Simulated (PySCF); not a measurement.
Isomers of C6H9NS2, mass 159.018 u with the commonest isotopes. Level of theory: PBE0/pcSseg-1 in PySCF (dipole) on a GFN2-xTB geometry, gas phase. One conformer each, none proved a minimum here; rigid rotors.

Question: Order these by out-of-plane moment Σ m c² = (Ia + Ib − Ic)/2, smallest first.
A. `[CH3:1][NH:2][c:3]1[cH:4][cH:5][s:6][c:7]1[S:8][CH3:9]` with C1–N2–C3–C4 28°, S6–C7–S8–C9 80°
B. `[N:1]#[C:2][CH2:3][CH:4]1[S:5][CH2:6][CH2:7][CH2:8][S:9]1` with C2–C3–C4–S5 167°, C3–C4–S5–C6 -174°, C4–S5–C6–C7 -62°, S5–C6–C7–C8 69°, C6–C7–C8–S9 -69°
C. `[CH3:1][C@@H:2]1[S:3][CH2:4][CH2:5][C@@H:6]([C:7]#[N:8])[S:9]1` with C1–C2–S3–C4 175°, C2–S3–C4–C5 64°, S3–C4–C5–C6 -70°, C4–C5–C6–C7 -55°
D. `[CH3:1][C:2]([CH3:3])([CH3:4])[S:5][C:6](=[S:7])[C:8]#[N:9]` with C2–S5–C6–S7 180°
E. `[CH3:1][S:2][c:3]1[cH:4][s:5][c:6]([CH2:7][NH2:8])[cH:9]1` with C1–S2–C3–C4 -1°, S5–C6–C7–N8 -84°, C6–C7–N8–H 61° and -57°

Answer: E (23.37 u·Å²), A (35.14 u·Å²), B (37.93 u·Å²), D (56.08 u·Å²), C (101.95 u·Å²).

Question: Order these by rotational constant A, largest first.
A. `[N:1]#[C:2][CH2:3][CH:4]1[S:5][CH2:6][CH2:7][CH2:8][S:9]1` with C2–C3–C4–S5 167°, C3–C4–S5–C6 -174°, C4–S5–C6–C7 -62°, S5–C6–C7–C8 69°, C6–C7–C8–S9 -69°
B. `[CH3:1][NH:2][c:3]1[cH:4][cH:5][s:6][c:7]1[S:8][CH3:9]` with C1–N2–C3–C4 28°, S6–C7–S8–C9 80°
C. `[CH3:1][C:2]([CH3:3])([CH3:4])[S:5][C:6](=[S:7])[C:8]#[N:9]` with C2–S5–C6–S7 180°
D. `[CH3:1][C@@H:2]1[S:3][CH2:4][CH2:5][C@@H:6]([C:7]#[N:8])[S:9]1` with C1–C2–S3–C4 175°, C2–S3–C4–C5 64°, S3–C4–C5–C6 -70°, C4–C5–C6–C7 -55°
E. `[CH3:1][S:2][c:3]1[cH:4][s:5][c:6]([CH2:7][NH2:8])[cH:9]1` with C1–S2–C3–C4 -1°, S5–C6–C7–N8 -84°, C6–C7–N8–H 61° and -57°

Answer: E (2723 MHz), A (2065 MHz), C (1931 MHz), D (1575 MHz), B (1401 MHz).

Question: Order these by rotational constant C, largest first.
A. `[CH3:1][NH:2][c:3]1[cH:4][cH:5][s:6][c:7]1[S:8][CH3:9]` with C1–N2–C3–C4 28°, S6–C7–S8–C9 80°
B. `[CH3:1][C:2]([CH3:3])([CH3:4])[S:5][C:6](=[S:7])[C:8]#[N:9]` with C2–S5–C6–S7 180°
C. `[CH3:1][S:2][c:3]1[cH:4][s:5][c:6]([CH2:7][NH2:8])[cH:9]1` with C1–S2–C3–C4 -1°, S5–C6–C7–N8 -84°, C6–C7–N8–H 61° and -57°
D. `[CH3:1][C@@H:2]1[S:3][CH2:4][CH2:5][C@@H:6]([C:7]#[N:8])[S:9]1` with C1–C2–S3–C4 175°, C2–S3–C4–C5 64°, S3–C4–C5–C6 -70°, C4–C5–C6–C7 -55°

Answer: D (881.4 MHz), A (681.9 MHz), B (666.0 MHz), C (538.7 MHz).

```json
{"SMILES": "CC(C)(C)SC(=S)C#N", "point group": "Cs", "Ia (u·Å²)": "261.67", "Ib (u·Å²)": "609.28", "Ic (u·Å²)": "758.78", "κ": "-0.74", "μa (D)": "4.39", "μb (D)": "1.28", "μc (D)": "0.00"}
{"SMILES": "CSc1csc(CN)c1", "point group": "C1", "Ia (u·Å²)": "185.57", "Ib (u·Å²)": "799.27", "Ic (u·Å²)": "938.09", "κ": "-0.91", "μa (D)": "1.51", "μb (D)": "1.06", "μc (D)": "0.59"}
{"SMILES": "C[C@@H]1SCC[C@@H](C#N)S1", "point group": "C1", "Ia (u·Å²)": "320.84", "Ib (u·Å²)": "456.45", "Ic (u·Å²)": "573.39", "κ": "-0.35", "μa (D)": "0.56", "μb (D)": "1.33", "μc (D)": "1.89"}
{"SMILES": "CNc1ccsc1SC", "point group": "C1", "Ia (u·Å²)": "360.81", "Ib (u·Å²)": "450.63", "Ic (u·Å²)": "741.15", "κ": "0.22", "μa (D)": "1.61", "μb (D)": "0.81", "μc (D)": "1.04"}
{"SMILES": "N#CCC1SCCCS1", "point group": "C1", "Ia (u·Å²)": "244.68", "Ib (u·Å²)": "601.30", "Ic (u·Å²)": "770.13", "κ": "-0.74", "μa (D)": "4.61", "μb (D)": "0.91", "μc (D)": "0.48"}
```

Cost: 5 timed runs behind this (PBE0/pcSseg-1 NMR shielding; inputs of 18 atoms) took 39 s to 1.7 min of wall time each (median 48 s), on one thread of various Arm Neoverse and Intel Xeon processors (where recorded). Some hosts were shared, so the times are rough.
